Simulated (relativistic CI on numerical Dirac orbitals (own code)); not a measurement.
## Slater and spin-orbit integrals, Cm²⁸⁺

Computed by Dirac-Coulomb-Breit CI, orbitals from a KLI potential per configuration, QED by a radiative potential, unscaled Slater integrals (own radial code, finite nucleus).

Slater integrals F^k, G^k are unscaled and averaged over j, outside the closed core [Kr] 4d10 4f14; ζ comes from projecting the Hamiltonian with its Breit term on Σ l·s of the shell.

- 5s2 5p5 5d: ζ(5p) = 474350, F^2(5p,5d) = 156390, G^1(5p,5d) = 194130, G^3(5p,5d) = 124230, ζ(5d) = 49777 cm⁻¹; <r>(5p) = 0.6318, <r^2>(5p) = 0.4466, <r>(5d) = 0.6887, <r^2>(5d) = 0.5327 (bohr units).
- 5s 5p6 5d: G^2(5s,5d) = 143810, ζ(5d) = 49743 cm⁻¹; <r>(5s) = 0.5811, <r^2>(5s) = 0.3764, <r>(5d) = 0.6885, <r^2>(5d) = 0.5325 (bohr units).
- 5s2 5p5 5f: ζ(5p) = 475430, F^2(5p,5f) = 144180, G^2(5p,5f) = 132710, G^4(5p,5f) = 92734, ζ(5f) = 8138.7 cm⁻¹; <r>(5p) = 0.6316, <r^2>(5p) = 0.4465, <r>(5f) = 0.746, <r^2>(5f) = 0.6305 (bohr units).

Averages of the first 10 configurations, taken without configuration mixing, which lowers the lowest level and can move excited configurations by several eV; other configurations of the list can lie among them:

| Configuration | Parity | States | Average energy above the lowest level (eV) |
| --- | --- | --- | --- |
| 5s2 5p6 | even | 1 | 0.1 |
| 5s2 5p5 5d | odd | 60 | 154.0 |
| 5s 5p6 5d | even | 20 | 296.0 |
| 5s2 5p5 5f | even | 84 | 307.5 |
| 5s2 5p5 5g | odd | 108 | 440.1 |
| 5s 5p6 5f | odd | 28 | 450.1 |
| 5s2 5p5 6s | odd | 12 | 324.5 |
| 5s 5p6 5g | even | 36 | 582.9 |
| 5s2 5p5 6p | even | 36 | 384.9 |
| 5p6 5d2 | even | 45 | 595.5 |

The calculation behind this needed 1.6 s on one thread of Arm Neoverse V1. The host was shared, so the time is rough.
